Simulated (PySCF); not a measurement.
ditellurium (Te$_{2}$), triplet, at a GFN2-xTB geometry (core potentials on Te); HF/def2-SVPD, ddCOSMO(methanol) run with PySCF.

PySCF was given this input:
```python
from pyscf import gto, scf, solvent

mol = gto.Mole()
mol.atom = '''
    Te   -0.00000000   -0.00000000   -1.30099916
    Te    0.00000000    0.00000000    1.30099916
'''
mol.basis = 'def2-svpd'
mol.ecp = {'Te': 'def2-svpd'}
mol.spin = 2
mol.verbose = 4
mol.build()

mf = scf.UHF(mol)
mf = mf.ddCOSMO()
mf.with_solvent.eps = 32.613
mf.kernel()
```

What the program printed (banner, timings and long lists left out):

```
PySCF version 2.14.0

[INPUT] verbose = 4
[INPUT] num. atoms = 2
[INPUT] num. electrons = 48
[INPUT] charge = 0
[INPUT] spin (= nelec alpha-beta = 2S) = 2
[INPUT] symmetry False subgroup None
[INPUT] Mole.unit = angstrom
[INPUT] Symbol           X                Y                Z      unit          X                Y                Z       unit  Magmom
[INPUT]  1 Te     0.000000000000   0.000000000000  -1.300999160000 AA    0.000000000000   0.000000000000  -2.458532100689 Bohr   0.0
[INPUT]  2 Te     0.000000000000   0.000000000000   1.300999160000 AA    0.000000000000   0.000000000000   2.458532100689 Bohr   0.0

nuclear repulsion = 117.143070826395
number of shells = 26
number of NR pGTOs = 140
number of NR cGTOs = 70
basis = def2-svpd
ecp = {'Te': 'def2-svpd'}

******** <class 'pyscf.solvent._attach_solvent.ddCOSMOUHF'> ********
method = ddCOSMOUHF
initial guess = minao
damping factor = 0
level_shift factor = 0
DIIS = <class 'pyscf.scf.diis.CDIIS'>
diis_start_cycle = 1
diis_space = 8
diis_damp = 0
SCF conv_tol = 1e-09
SCF conv_tol_grad = None
SCF max_cycles = 50
direct_scf = True
direct_scf_tol = 1e-13
number electrons alpha = 25  beta = 23
******** <class 'pyscf.solvent.ddcosmo.ddCOSMO'> ********
lebedev_order = 17 (110 grids per sphere)
lmax = 6
eta = 0.1
eps = 32.613
frozen = False
equilibrium_solvation = False
radial grids:
    Treutler-Ahlrichs [JCP 102, 346 (1995); DOI:10.1063/1.469408] (M4) radial grids

becke partition: Becke, JCP 88, 2547 (1988); DOI:10.1063/1.454033
pruning grids: <function nwchem_prune>
grids dens level: 3
symmetrized grids: False
atomic radii adjust function: <function treutler_atomic_radii_adjust>
Set gradient conv threshold to 3.16228e-05
tot grids = 43916
ddCOSMO E_diel = -0.923721650800086
Solvent Energy = -0.923721650800086
init E= -477.16920805516

ddCOSMO E_diel = -0.0062339988516388
Solvent Energy = -0.0062339988516388
cycle= 1 E= -532.966897101502  delta_E= -55.8  |g|= 1.64  |ddm|=  7.5
ddCOSMO E_diel = -0.000839596056432904
Solvent Energy = -0.000839596056432904
cycle= 2 E= -533.947600862129  delta_E= -0.981  |g|= 0.506  |ddm|= 4.74
ddCOSMO E_diel = -0.00148696700691946
Solvent Energy = -0.00148696700691946
cycle= 3 E= -534.02386502702  delta_E= -0.0763  |g|= 0.0354  |ddm|= 0.682
ddCOSMO E_diel = -0.00134217349894317
Solvent Energy = -0.00134217349894317
cycle= 4 E= -534.025425814441  delta_E= -0.00156  |g|= 0.0114  |ddm|= 0.106
ddCOSMO E_diel = -0.00141649545871088
Solvent Energy = -0.00141649545871088
cycle= 5 E= -534.025690115233  delta_E= -0.000264  |g|= 0.00417  |ddm|= 0.0335
ddCOSMO E_diel = -0.00140202190148609
Solvent Energy = -0.00140202190148609
cycle= 6 E= -534.025732206718  delta_E= -4.21e-05  |g|= 0.00107  |ddm|= 0.0163
ddCOSMO E_diel = -0.0013976793183749
Solvent Energy = -0.0013976793183749
cycle= 7 E= -534.025735389713  delta_E= -3.18e-06  |g|= 0.000197  |ddm|= 0.00536
ddCOSMO E_diel = -0.00139633571919994
Solvent Energy = -0.00139633571919994
cycle= 8 E= -534.02573547561  delta_E= -8.59e-08  |g|= 5.07e-05  |ddm|= 0.000861
ddCOSMO E_diel = -0.00139606385342322
Solvent Energy = -0.00139606385342322
cycle= 9 E= -534.025735481109  delta_E= -5.5e-09  |g|= 1.51e-05  |ddm|= 0.000187
ddCOSMO E_diel = -0.0013960181881995
Solvent Energy = -0.0013960181881995
cycle= 10 E= -534.025735481677  delta_E= -5.68e-10  |g|= 1.97e-06  |ddm|= 6.63e-05
ddCOSMO E_diel = -0.00139602006527098
Solvent Energy = -0.00139602006527098
Extra cycle  E= -534.025735481684  delta_E= -7.05e-12  |g|= 9.51e-07  |ddm|= 5.4e-06
converged SCF energy = -534.025735481684  <S^2> = 2.0498635  2S+1 = 3.0330602
```
